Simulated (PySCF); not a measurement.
Ga(H)2(F)(SH2) (FGaH₄S), SMILES S.[F][GaH2] (of its parts, which are bonded in the computed structure), neutral, multiplicity 1. The structure is a stationary point at PBE-D3(BJ)/def2-SVP.

Level of theory: PBE-D3(BJ)/def2-SVP in PySCF.

Harmonic wavenumbers (cm⁻¹): 131, 164, 207, 316, 420, 472, 519, 612, 643, 718, 1152, 1926, 1944, 2480, 2627. Rotational constants (GHz): 8.576, 2.842, 2.248; symmetry number 1.

Problem. Work out the zero-point energy and the ideal-gas rigid-rotor harmonic-oscillator thermochemistry at 298.15 K and 1 atm.

Solution. ZPE = ½ Σ hcν = ½ × 14330 cm⁻¹ = 20.49 kcal/mol. H − E(el) = 25.00 kcal/mol. Entropy in cal/(mol K): translation 40.38, rotation 26.18, vibration 12.23, total 78.79. G − E(el) = 1.51 kcal/mol. Cp = 22.19 cal/(mol K). Modes under 150 cm⁻¹ make the vibrational entropy uncertain.
